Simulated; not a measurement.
`FC1([SiH3])COC1` + `[OH][Cd][Br]` → `[SiH3][O][Cd][Br]` + `FC1COC1`  (ligand exchange at the Si–C bond)

Gas-phase electronic energies from the program, PBE0-D4/def2-TZVP geometries. CCSD(T)/CBS adds triple-zeta CCSD(T) − MP2 to the extrapolated MP2 energy (def2 sets, frozen cores). Functionals use def2-TZVPP. def2 core potentials past Kr. For Br, Cd outer-core shells are correlated without core-valence functions, which leaves a few kJ/mol of doubt a bond. Scalar relativity is left out up to krypton. One conformer a species, not always the lowest.

```tsv
level	ΔE (kJ/mol)
B2PLYP	-132.2
HF/def2-TZVPP	-162.1
CCSD(T)/def2-TZVPP	-130.3
CCSD/CBS(def2)	-130.0
```

**Question.** What does CCSD(T)/CBS give? (An estimate is asked.)

**Answer.** The calculation gave: -125.2 kJ/mol. The listed levels differ from it by -7.0, -36.9, -5.1, -4.8 kJ/mol.

Largest T1 diagnostic among the species: 0.014.

In def2-TZVPP, CCSD(T) changes the Hartree–Fock value by +31.8 kJ/mol (the triples alone add +4.8 kJ/mol) and MP2 changes it by +30.2 kJ/mol. From PBE to PBE0 (25 % exact exchange), in def2-TZVPP and without D4, ΔE moves by −11.6 kJ/mol.

CCSD(T)/CBS has its own doubt, a few kJ/mol and more with outer-core shells, so smaller differences from it don't rank the levels.

Wall times of runs on species here (4 to 13 atoms): PBE0-D4/def2-TZVPP single point (4 runs), 1.6 to 3.3 s each on 2 to 4 threads, plus one NVIDIA H100 GPU for one of the runs; PBE0-D4/def2-TZVP vibrational analysis (2 runs), 39 s to 1.9 min each on 2 to 4 threads. They ran on various AMD EPYC and Arm Neoverse processors (where recorded). Some hosts and some GPUs were shared, and the program was a development build.
